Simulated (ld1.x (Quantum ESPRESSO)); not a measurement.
# Building the RRKJ potential for Ag (LDA (PZ), scalar-relativistic).

Input for ld1.x (Quantum ESPRESSO) 7.5:

```
&input
   title='Ag', zed=47., rel=1, dft='PZ', iswitch=3,
   config='[Kr] 4d10 5s1 5p0',
   nld=3, rlderiv=1.85, eminld=-9.0, emaxld=5.0, deld=0.04
 /
 &inputp
   pseudotype=2, tm=.false., rho0=0.02, lloc=1,
   nlcc=.true., new_core_ps=.true., rcore=0.70,
   file_pseudopw='Ag.UPF', file_wfcaegen='ae.wfc', file_wfcncgen='nc.wfc', file_beta='beta', file_chi='chi'
 /
3
4S  1  0   2.00   0.00  0.85  0.85  0.0
4D  3  2  10.00   0.00  1.70  1.70  0.0
4P  2  1   6.00   0.00  1.70  1.70  0.0
 &test
   configts(1)='4s2 4p6 4d10 5s1 5p0'
 /
```

Command:

```bash
ld1.x < Ag.in > Ag.out
```

Output (shortened: banner, matrices, multipoles, cross overlaps and the repeated all-electron block are left out):

```
Program LD1 v.7.5
     --------------------------- All-electron run ----------------------------

     Ag
     scalar relativistic calculation

     atomic number is 47.00
     dft =PZ   lsd =0 sic =0 latt =0  beta=0.20 tr2=1.0E-14
     Exchange-correlation= PZ
                           (   1   1   0   0   0   0   0)
     mesh =1237 r(mesh) =  99.46963 a.u. xmin = -7.00 dx = 0.01250
     1 Ry =  13.60569312 eV, c = 137.03599908

     n l     nl                  e(Ry)          e(Ha)          e(eV)
     1 0     1S 1( 2.00)     -1859.4430      -929.7215    -25299.0107
     2 0     2S 1( 2.00)      -273.8453      -136.9226     -3725.8549
     2 1     2P 1( 6.00)      -245.7942      -122.8971     -3344.2009
     3 0     3S 1( 2.00)       -50.1688       -25.0844      -682.5811
     3 1     3P 1( 6.00)       -40.9552       -20.4776      -557.2232
     4 0     4S 1( 2.00)        -6.9881        -3.4940       -95.0778
     4 1     4P 1( 6.00)        -4.3120        -2.1560       -58.6672
     3 2     3D 1(10.00)       -26.3791       -13.1895      -358.9056
     4 2     4D 1(10.00)        -0.5631        -0.2816        -7.6619
     5 0     5S 1( 1.00)        -0.3469        -0.1734        -4.7197
     5 1     5P 1( 0.00)        -0.0622        -0.0311        -0.8460

     final scf error:  8.3E-15 reached in  23 iterations

     Etot =  -10622.264787 Ry,   -5311.132394 Ha, -144523.274964 eV

     Ekin =   11032.502409 Ry,    5516.251205 Ha,  150104.842159 eV
     Encl =  -25685.709504 Ry,  -12842.854752 Ha, -349471.881153 eV
     Eh   =    4319.191280 Ry,    2159.595640 Ha,   58765.591092 eV
     Exc  =    -288.248972 Ry,    -144.124486 Ha,   -3921.827063 eV

     normalization and overlap integrals

     s(1S/1S) =  1.000000  <r> =   0.0311  <r2> =    0.0013  r(max) =   0.0202
     s(2S/2S) =  1.000000  <r> =   0.1351  <r2> =    0.0215  r(max) =   0.1136
     s(2P/2P) =  1.000000  <r> =   0.1177  <r2> =    0.0169  r(max) =   0.0907
     s(3S/3S) =  1.000000  <r> =   0.3692  <r2> =    0.1559  r(max) =   0.3328
     s(3P/3P) =  1.000000  <r> =   0.3681  <r2> =    0.1574  r(max) =   0.3246
     s(4S/4S) =  1.000000  <r> =   0.9111  <r2> =    0.9421  r(max) =   0.8186
     s(4P/4P) =  1.000000  <r> =   1.0003  <r2> =    1.1495  r(max) =   0.8714
     s(3D/3D) =  1.000000  <r> =   0.3460  <r2> =    0.1427  r(max) =   0.2725
     s(4D/4D) =  1.000000  <r> =   1.4215  <r2> =    2.5216  r(max) =   1.0381
     s(5S/5S) =  1.000000  <r> =   3.1080  <r2> =   11.2353  r(max) =   2.4902
     s(5P/5P) =  1.000000  <r> =   4.9934  <r2> =   30.3767  r(max) =   3.6688

     ------------------------ End of All-electron run ------------------------

     --------------------- Generating NC pseudopotential ---------------------

      Generating local pot.: lloc=1, matching radius rcloc =   1.7000

      Computing core charge for nlcc:

       r > 0.70 : true rho core
      Core charge pseudized with two Bessel functions
      Integrated core pseudo-charge :  11.90

      Wfc   4S  rcut= 0.861  Estimated cut-off energy=       61.47 Ry
      Using 4 Bessel functions for this wfc, rho(0) = 0.020
      This function has    0 nodes for 0 < r <    0.861

      Wfc   4D  rcut= 1.690  Estimated cut-off energy=       82.12 Ry
      This function has    0 nodes for 0 < r <    1.690

     ------------------- End of pseudopotential generation -------------------

     Computing logarithmic derivative in   1.85637
     Computing logarithmic derivative in   1.85637
     Computing the partial wave expansion
     R is outside the sphere for l=    0 j= 0.00
       no projector for channel:   1
     R is outside the sphere for l=    2 j= 0.00

     ---------------------- Testing the pseudopotential ----------------------

     Ag
     scalar relativistic calculation

     atomic number is 47.00   valence charge is 19.00
     dft =PZ   lsd =0 sic =0 latt =0  beta=0.20 tr2=1.0E-14
     mesh =1237 r(mesh) =  99.46963 xmin = -7.00 dx = 0.01250

     n l     nl             e AE (Ry)        e PS (Ry)    De AE-PS (Ry)
     1 0     4S   1( 2.00)       -6.98809       -6.98809       -0.00000
     2 1     4P   1( 6.00)       -4.31196       -4.31196       -0.00000
     3 2     4D   1(10.00)       -0.56314       -0.56314        0.00000
     2 0     5S   1( 1.00)       -0.34689       -0.36637        0.01948  !
     3 1     5P   1( 0.00)       -0.06218       -0.06892        0.00674  !

     eps = 6.0E-15  iter = 19

     Etot =  -10622.264787 Ry,   -5311.132394 Ha, -144523.274964 eV
     Etotps =  -334.158480 Ry,    -167.079240 Ha,   -4546.457730 eV

     Ekin =     106.899822 Ry,      53.449911 Ha,    1454.446175 eV
     Encl =    -619.330118 Ry,    -309.665059 Ha,   -8426.415531 eV
     Ehrt =     255.564618 Ry,     127.782309 Ha,    3477.133764 eV
     Ecxc =     -71.857363 Ry,     -35.928682 Ha,    -977.669233 eV
     (Ecc =     -39.971344 Ry,     -19.985672 Ha,    -543.837836 eV)
     Epseu=      -5.435438 Ry,      -2.717719 Ha,     -73.952906 eV

     ---------------------- End of pseudopotential test ----------------------
```

ld1.x takes every shell without a wave as core, so the model core holds the 5s electrons as well and exchange and correlation see them twice. This cancels in the reference configuration, but the file is broken for other ones, and its errors say nothing about a proper core correction.

Generation and configuration tests took about 1.5 s on one core of a shared server CPU.

Transferability test of the new file with ld1.x, input:

```
&input
   title='Ag', zed=47., rel=1, dft='PZ', iswitch=2,
   config='[Kr] 4d10 5s1 5p0'
 /
 &test
   file_pseudo='Ag.UPF', nconf=10,
   configts(1)='4s2 4p6 4d10 5s1 5p0',
   configts(2)='4s2 4p6 4d10 5s0 5p0',
   configts(3)='4s2 4p6 4d9 5s0 5p0',
   configts(4)='4s2 4p6 4d8 5s0 5p0',
   configts(5)='4s2 4p6 4d9 5s1 5p0',
   configts(6)='4s2 4p6 4d10 5s0 5p1',
   configts(7)='4s2 4p6 4d9 5s1 5p1',
   configts(8)='4s2 4p5 4d10 5s1 5p0',
   configts(9)='4s2 4p6 4d10 5s1 5p0', lsdts(9)=1,
   configts(10)='4s2 4p6 4d9 5s0 5p0', lsdts(10)=1
 /
```

```bash
ld1.x < Ag.test.in > Ag.test.out
```

Pseudopotential blocks of its output, shortened (energy terms left out):

```
     ---------------------- Testing the pseudopotential ----------------------

     n l     nl             e AE (Ry)        e PS (Ry)    De AE-PS (Ry)
     1 0     4S   1( 2.00)       -6.98809       -6.98809       -0.00000
     2 1     4P   1( 6.00)       -4.31196       -4.31196       -0.00000
     3 2     4D   1(10.00)       -0.56314       -0.56314        0.00000
     2 0     5S   1( 1.00)       -0.34689       -0.36637        0.01948  !
     3 1     5P   1( 0.00)       -0.06218       -0.06892        0.00674  !

     eps = 2.1E-15  iter = 17

     Etot =  -10622.264787 Ry,   -5311.132394 Ha, -144523.274964 eV
     Etotps =  -334.158482 Ry,    -167.079241 Ha,   -4546.457763 eV

     ---------------------- End of pseudopotential test ----------------------

          ---------------------- Testing the pseudopotential ----------------------

     n l     nl             e AE (Ry)        e PS (Ry)    De AE-PS (Ry)
     1 0     4S   1( 2.00)       -7.59726       -7.62062        0.02336  !
     2 1     4P   1( 6.00)       -4.92331       -4.94604        0.02273  !
     3 2     4D   1(10.00)       -1.17004       -1.19146        0.02142  !
     2 0     5S   1( 0.00)       -0.85449       -0.90654        0.05205  !
     3 1     5P   1( 0.00)       -0.47182       -0.52178        0.04996  !

     eps = 8.4E-15  iter = 18

     Etot =  -10621.669280 Ry,   -5310.834640 Ha, -144515.172680 eV
     Etotps =  -333.528262 Ry,    -166.764131 Ha,   -4537.883176 eV
     dEtot_ae =       0.595507 Ry
     dEtot_ps =       0.630221 Ry,   Delta E=      -0.034714 Ry

     ---------------------- End of pseudopotential test ----------------------

          ---------------------- Testing the pseudopotential ----------------------

     n l     nl             e AE (Ry)        e PS (Ry)    De AE-PS (Ry)
     1 0     4S   1( 2.00)       -8.64700       -8.67119        0.02419  !
     2 1     4P   1( 6.00)       -5.96095       -5.98516        0.02421  !
     3 2     4D   1( 9.00)       -2.14230       -2.16629        0.02399  !
     2 0     5S   1( 0.00)       -1.55325       -1.62659        0.07334  !
     3 1     5P   1( 0.00)       -1.06460       -1.14425        0.07965  !

     eps = 3.2E-15  iter = 18

     Etot =  -10620.024170 Ry,   -5310.012085 Ha, -144492.789810 eV
     Etotps =  -331.859939 Ry,    -165.929969 Ha,   -4515.184488 eV
     dEtot_ae =       2.240618 Ry
     dEtot_ps =       2.298543 Ry,   Delta E=      -0.057926 Ry

     ---------------------- End of pseudopotential test ----------------------

          ---------------------- Testing the pseudopotential ----------------------

     n l     nl             e AE (Ry)        e PS (Ry)    De AE-PS (Ry)
     1 0     4S   1( 2.00)       -9.82719       -9.84756        0.02037  !
     2 1     4P   1( 6.00)       -7.12369       -7.14564        0.02195  !
     3 2     4D   1( 8.00)       -3.23155       -3.25396        0.02241  !
     2 0     5S   1( 0.00)       -2.33385       -2.42711        0.09326  !
     3 1     5P   1( 0.00)       -1.75179       -1.86234        0.11055  !

     eps = 3.5E-15  iter = 18

     Etot =  -10617.346336 Ry,   -5308.673168 Ha, -144456.356023 eV
     Etotps =  -329.158282 Ry,    -164.579141 Ha,   -4478.426572 eV
     dEtot_ae =       4.918451 Ry
     dEtot_ps =       5.000200 Ry,   Delta E=      -0.081749 Ry

     ---------------------- End of pseudopotential test ----------------------

          ---------------------- Testing the pseudopotential ----------------------

     n l     nl             e AE (Ry)        e PS (Ry)    De AE-PS (Ry)
     1 0     4S   1( 2.00)       -7.92460       -7.92814        0.00354
     2 1     4P   1( 6.00)       -5.23812       -5.24224        0.00412
     3 2     4D   1( 9.00)       -1.43114       -1.43621        0.00507  !
     2 0     5S   1( 1.00)       -0.96659       -1.00573        0.03914  !
     3 1     5P   1( 0.00)       -0.55415       -0.58725        0.03309  !

     eps = 7.6E-15  iter = 21

     Etot =  -10621.281484 Ry,   -5310.640742 Ha, -144509.896446 eV
     Etotps =  -333.172065 Ry,    -166.586033 Ha,   -4533.036880 eV
     dEtot_ae =       0.983303 Ry
     dEtot_ps =       0.986417 Ry,   Delta E=      -0.003114 Ry

     ---------------------- End of pseudopotential test ----------------------

          ---------------------- Testing the pseudopotential ----------------------

     n l     nl             e AE (Ry)        e PS (Ry)    De AE-PS (Ry)
     1 0     4S   1( 2.00)       -7.13258       -7.12678       -0.00580  !
     2 1     4P   1( 6.00)       -4.45744       -4.45141       -0.00603  !
     3 2     4D   1(10.00)       -0.70502       -0.69925       -0.00578  !
     2 0     5S   1( 0.00)       -0.44523       -0.46155        0.01632  !
     3 1     5P   1( 1.00)       -0.13645       -0.13695        0.00050

     eps = 6.1E-15  iter = 23

     Etot =  -10621.969258 Ry,   -5310.984629 Ha, -144519.254088 eV
     Etotps =  -333.847761 Ry,    -166.923881 Ha,   -4542.230189 eV
     dEtot_ae =       0.295529 Ry
     dEtot_ps =       0.310721 Ry,   Delta E=      -0.015192 Ry

     ---------------------- End of pseudopotential test ----------------------

          ---------------------- Testing the pseudopotential ----------------------

     n l     nl             e AE (Ry)        e PS (Ry)    De AE-PS (Ry)
     1 0     4S   1( 2.00)       -7.42180       -7.39968       -0.02212  !
     2 1     4P   1( 6.00)       -4.73476       -4.71347       -0.02129  !
     3 2     4D   1( 9.00)       -0.92965       -0.91103       -0.01862  !
     2 0     5S   1( 1.00)       -0.51695       -0.52922        0.01227  !
     3 1     5P   1( 1.00)       -0.16639       -0.16571       -0.00068

     eps = 5.0E-15  iter = 17

     Etot =  -10621.634787 Ry,   -5310.817393 Ha, -144514.703372 eV
     Etotps =  -333.539531 Ry,    -166.769765 Ha,   -4538.036501 eV
     dEtot_ae =       0.630000 Ry
     dEtot_ps =       0.618951 Ry,   Delta E=       0.011049 Ry

     ---------------------- End of pseudopotential test ----------------------

          ---------------------- Testing the pseudopotential ----------------------

     n l     nl             e AE (Ry)        e PS (Ry)    De AE-PS (Ry)
     1 0     4S   1( 2.00)       -8.02957       -8.04360        0.01403  !
     2 1     4P   1( 5.00)       -5.33194       -5.34880        0.01686  !
     3 2     4D   1(10.00)       -1.49389       -1.49825        0.00436
     2 0     5S   1( 1.00)       -0.97509       -1.01544        0.04035  !
     3 1     5P   1( 0.00)       -0.55751       -0.59314        0.03563  !

     eps = 5.7E-15  iter = 19

     Etot =  -10617.461599 Ry,   -5308.730800 Ha, -144457.924265 eV
     Etotps =  -329.343690 Ry,    -164.671845 Ha,   -4480.949173 eV
     dEtot_ae =       4.803188 Ry
     dEtot_ps =       4.814793 Ry,   Delta E=      -0.011605 Ry

     ---------------------- End of pseudopotential test ----------------------

          ---------------------- Testing the pseudopotential ----------------------

     n l     nl             e AE (Ry)        e PS (Ry)    De AE-PS (Ry)
     1 0     4S   1( 1.00)       -6.98544       -6.98678        0.00134
     2 1     4P   1( 3.00)       -4.30992       -4.31124        0.00132
     3 2     4D   1( 5.00)       -0.56657       -0.56718        0.00061
     2 0     5S   1( 1.00)       -0.36526       -0.38230        0.01705  !
     3 1     5P   1( 0.00)       -0.07487       -0.07974        0.00486
     1 0     4S   2( 1.00)       -6.98469       -6.98486        0.00017
     2 1     4P   2( 3.00)       -4.30803       -4.30817        0.00014
     3 2     4D   2( 5.00)       -0.55376       -0.55459        0.00083
     2 0     5S   2( 0.00)       -0.32040       -0.34547        0.02506  !
     3 1     5P   2( 0.00)       -0.04264       -0.05475        0.01211  !

     eps = 2.0E-15  iter = 19

     Etot =  -10622.275730 Ry,   -5311.137865 Ha, -144523.423845 eV
     Etotps =  -334.167630 Ry,    -167.083815 Ha,   -4546.582225 eV
     dEtot_ae =      -0.010943 Ry
     dEtot_ps =      -0.009148 Ry,   Delta E=      -0.001795 Ry

     ---------------------- End of pseudopotential test ----------------------

          ---------------------- Testing the pseudopotential ----------------------

     n l     nl             e AE (Ry)        e PS (Ry)    De AE-PS (Ry)
     1 0     4S   1( 1.00)       -8.67096       -8.69622        0.02526  !
     2 1     4P   1( 3.00)       -5.98530       -6.00952        0.02422  !
     3 2     4D   1( 5.00)       -2.16493       -2.18981        0.02488  !
     2 0     5S   1( 0.00)       -1.56297       -1.63564        0.07267  !
     3 1     5P   1( 0.00)       -1.07095       -1.14991        0.07897  !
     1 0     4S   2( 1.00)       -8.62074       -8.64361        0.02287  !
     2 1     4P   2( 3.00)       -5.93434       -5.95833        0.02398  !
     3 2     4D   2( 4.00)       -2.11768       -2.14064        0.02296  !
     2 0     5S   2( 0.00)       -1.54267       -1.61679        0.07411  !
     3 1     5P   2( 0.00)       -1.05766       -1.13810        0.08044  !

     eps = 2.5E-15  iter = 18

     Etot =  -10620.035976 Ry,   -5310.017988 Ha, -144492.950448 eV
     Etotps =  -331.872227 Ry,    -165.936113 Ha,   -4515.351673 eV
     dEtot_ae =       2.228811 Ry
     dEtot_ps =       2.286255 Ry,   Delta E=      -0.057445 Ry

     ---------------------- End of pseudopotential test ----------------------
```
